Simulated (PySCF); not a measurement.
Ds⁸³⁺: ionisation energy

Ds⁸³⁺ [Ar] 3d9 [3d3/2^4 3d5/2^5, M_J = 5/2] → Ds⁸⁴⁺ [Ar] 3d8 [3d3/2^4 3d5/2^4, M_J = 4], as a difference of total energies. Calculation: PySCF 2.14, in an uncontracted even-tempered set (14 s from 36 bohr⁻², ratio 2.8; 13 p from 46 bohr⁻², ratio 2.8; 8 d from 46 bohr⁻², ratio 2.8; 3 f from 160 bohr⁻², ratio 3); the two-component X2C-1e Hamiltonian. Correlated levels: [Ne] frozen; the 58 highest virtual spinors dropped. "Screened" scales the spin-orbit matrix elements by Boettger's factors to mimic the two-electron term; Breit and QED terms are absent.

```tsv
method	ionisation energy (eV)
GHF (spin-free)	12113.3
GMP2 (spin-free)	12114.8
GHF (screened spin-orbit)	11936.5
GMP2 (screened spin-orbit)	11938.0
```

Breit and QED terms and the two-electron picture change are absent.

The spin-free rows relax to the high-spin LS determinant and lack the spin-orbit shift.

The labels give the starting determinants; with spin-orbit coupling the two ends relaxed to ⟨J²⟩ = 8.75, ⟨L²⟩ = 6.42, ⟨S²⟩ = 1.17 and ⟨J²⟩ = 20.00, ⟨L²⟩ = 13.85, ⟨S²⟩ = 2.06.

For comparison: 11930 ± 190 eV (theoretical estimate listed by NIST; NIST Atomic Spectra Database, ionization energies).
